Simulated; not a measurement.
Problem. Coherent X-ray form factor from a spherical all-electron density. Calculated with a radial shooting solver on a logarithmic mesh with Libxc functionals: scalar-relativistic Kohn-Sham, BLYP, spin-polarised, spherical densities, finite nucleus; Fermi nuclear charge, rms radius of each element as measured or else 0.836 A^(1/3) + 0.57 fm.

sin(theta)/lambda (1/angstrom)  f0 (electrons)
0.05                                    69.823
0.1                                     69.298
0.15                                    68.441
0.2                                     67.277
0.25                                    65.838
0.3                                     64.164
0.4                                     60.284
0.5                                     55.989
0.6                                     51.595
0.8                                     43.391
1                                       36.594
1.25                                    29.992
1.5                                     24.936
2                                       18.153

The species is in the configuration that NIST lists as its ground one. Which atom or ion scatters so?

Solution. The plutonium ion Pu24+, [Xe] 4f14 5d2. Extrapolating in s^2 from the first two rows gives f0(0) = 70.0, near the electron count 70; among species with that count, the fall with angle is slower the higher Z, and the table is that of Z = 94.

The calculation behind this took 0.29 s of wall time on one thread (processor not recorded).
